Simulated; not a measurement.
Lr+, configuration [Rn] 5f14 7s2. Method: Dirac Kohn-Sham, LDA (Slater exchange, Perdew-Wang correlation), spin-unpolarised, spherical densities, finite nucleus; Fermi nuclear charge, rms radius 5.95 fm (estimated from 0.836 A^(1/3) + 0.57 fm); computed with a radial shooting solver on a logarithmic mesh with Libxc functionals.

Radial electron density D(r) = 4 pi r^2 rho(r):

r (bohr),D(r) (e/bohr)
0.002362,103.5
0.003253,131.8
0.004444,156.3
0.006071,170.8
0.00836,169.8
0.01142,156.5
0.01573,148.1
0.02149,164.6
0.02959,197.1
0.04043,200.5
0.05523,172.2
0.07606,180.0
0.1039,203.9
0.1431,155.9
0.1955,140.2
0.2692,148.5
0.3678,82.74
0.5024,57.01
0.6919,50.55
0.9453,30.48
1.302,15.64
1.778,6.201
2.449,2.042
3.346,0.8499
4.571,0.2541
6.295,0.02779
8.6,0.0008645

D(r) has 5 maxima, at r = 0.00696, 0.0356, 0.101, 0.243, 0.544 bohr, and minima at 0.0154, 0.0623, 0.176, 0.506 bohr, inside which lie 2.16, 10.71, 30.42, 64.41 electrons.

Timing: the run behind this took 0.19 s on one thread (processor not recorded).
